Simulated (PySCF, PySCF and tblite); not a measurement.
A run on one conformer of C7H10F2O, numbered as in [O:1]=[C:2]1[CH2:3][CH2:4][CH:5]([CH:6]([F:7])[F:8])[CH2:9][CH2:10]1, from an ensemble study. The sound level was PBE0/pcSseg-1 on GFN2-xTB geometries.

Input:

```
{"job": {"xc": "PBE0", "basis": "pcSseg-1", "kind": "nmr", "pop": false}, "charge": 0, "multiplicity": 1}
O     -3.011000     0.768700     0.770100
C     -1.959800     0.467000     0.229400
C     -1.003800     1.501300    -0.314900
C      0.427000     1.198700     0.056400
C      0.820200    -0.249100    -0.303100
C      2.263900    -0.536400     0.075500
F      3.094300     0.336100    -0.561000
F      2.450300    -0.339900     1.412500
C     -0.127100    -1.244900     0.368400
C     -1.589100    -0.983000    -0.006400
H     -1.298400     2.486500     0.070500
H     -1.135900     1.519800    -1.405200
H      0.546500     1.338000     1.156000
H      1.098800     1.905500    -0.433700
H      0.733800    -0.343200    -1.398100
H      2.571200    -1.554000    -0.162800
H      0.135700    -2.264400     0.090800
H     -0.026400    -1.175400     1.457500
H     -1.757400    -1.194800    -1.064900
H     -2.238000    -1.625900     0.586000
```

Command: OMP_NUM_THREADS=1 python ens_run.py task.json out

Output:

```
coarse grid: 17064 points
cycle   1  E = -546.7619853321  dE =  1.462e+00  |g| = 1.010e+00  |ddm| = 3.955e+00
cycle   2  E = -546.3219410854  dE =  4.400e-01  |g| = 1.850e+00  |ddm| = 2.653e+00
cycle   3  E = -546.9400292950  dE = -6.181e-01  |g| = 2.712e-01  |ddm| = 2.081e+00
cycle   4  E = -546.9539842240  dE = -1.395e-02  |g| = 8.755e-02  |ddm| = 2.483e-01
cycle   5  E = -546.9552799937  dE = -1.296e-03  |g| = 1.894e-02  |ddm| = 7.034e-02
cycle   6  E = -546.9553440335  dE = -6.404e-05  |g| = 6.835e-03  |ddm| = 1.813e-02
cycle   7  E = -546.9553526800  dE = -8.647e-06  |g| = 1.364e-03  |ddm| = 6.004e-03
final grid: 166592 points
cycle   8  E = -547.0409391351  dE = -4.461e-05  |g| = 1.479e-02  |ddm| = 3.274e-02
cycle   9  E = -547.0408247596  dE =  1.144e-04  |g| = 2.868e-02  |ddm| = 3.310e-02
cycle  10  E = -547.0409818372  dE = -1.571e-04  |g| = 2.831e-03  |ddm| = 2.305e-02
cycle  11  E = -547.0409834195  dE = -1.582e-06  |g| = 4.268e-04  |ddm| = 2.213e-03
cycle  12  E = -547.0409834453  dE = -2.579e-08  |g| = 1.623e-04  |ddm| = 4.741e-04
cycle  13  E = -547.0409834493  dE = -3.973e-09  |g| = 3.831e-05  |ddm| = 1.266e-04
cycle  14  E = -547.0409834496  dE = -2.728e-10  |g| = 9.895e-06  |ddm| = 3.746e-05
converged SCF energy = -547.0409834496

GIAO shielding tensors (ppm)
atom      isotropic    diamagn.    paramagn.     s11        s22        s33       span
  0 O     -381.961     394.509    -776.470   -999.930   -450.439    304.486   1304.416
  1 C      -31.296     246.790    -278.086   -118.751    -79.331    104.193    222.945
  2 C      143.646     249.636    -105.990    131.717    133.641    165.580     33.863
  3 C      159.993     247.819     -87.825    149.174    157.950    172.855     23.680
  4 C      142.002     249.725    -107.722    128.980    138.718    158.309     29.329
  5 C       62.637     239.892    -177.256     43.023     67.403     77.483     34.460
  6 F      310.816     472.280    -161.464    198.606    333.273    400.570    201.964
  7 F      326.079     474.365    -148.286    220.456    346.806    410.976    190.520
  8 C      157.231     248.446     -91.215    144.458    154.117    173.118     28.660
  9 C      143.667     250.405    -106.738    132.145    133.856    165.000     32.855
 10 H       28.871      29.316      -0.444     24.617     27.483     34.514      9.897
 11 H       29.339      29.685      -0.346     26.622     27.190     34.203      7.581
 12 H       29.357      30.784      -1.427     24.314     29.771     33.986      9.672
 13 H       29.309      30.628      -1.319     23.308     29.404     35.215     11.907
 14 H       29.729      32.644      -2.915     26.984     28.281     33.921      6.938
 15 H       25.657      28.134      -2.477     23.317     24.525     29.131      5.814
 16 H       29.931      31.200      -1.269     24.795     28.725     36.272     11.477
 17 H       29.941      31.405      -1.465     25.203     30.095     34.524      9.321
 18 H       29.475      30.034      -0.559     26.738     27.443     34.242      7.504
 19 H       29.196      29.798      -0.602     24.992     27.747     34.848      9.856
```

Q: What is wrong with this calculation, and what did it do to the result?

A: The setting at fault: geometries not relaxed beyond the force field. The run converged. Shieldings averaged over the conformers (ppm), as run and sound:
| atoms | as run | sound |
| --- | --- | --- |
| O1 | -382.3 | -349.4 |
| C2 | -31.4 | -25.4 |
| C3/C10 | 143.7 | 143.8 |
| C4/C9 | 158.6 | 157.2 |
| C5 | 142.1 | 141.9 |
| C6 | 62.7 | 62.2 |
| F7/F8 | 318.4 | 316.9 |
| H3a/H10a | 29.0 | 29.3 |
| H3b/H10b | 29.4 | 29.5 |
| H4b/H9b | 29.7 | 30.0 |
| H4a/H9a | 29.6 | 29.6 |
| H5 | 29.7 | 29.8 |
| H6 | 25.7 | 25.6 |

Cost (inputs of 20 atoms, on one thread of Arm Neoverse V2): PBE0/pcSseg-1 NMR shielding in PySCF, 39 s. The hosts were shared with other jobs, which can slow a run.
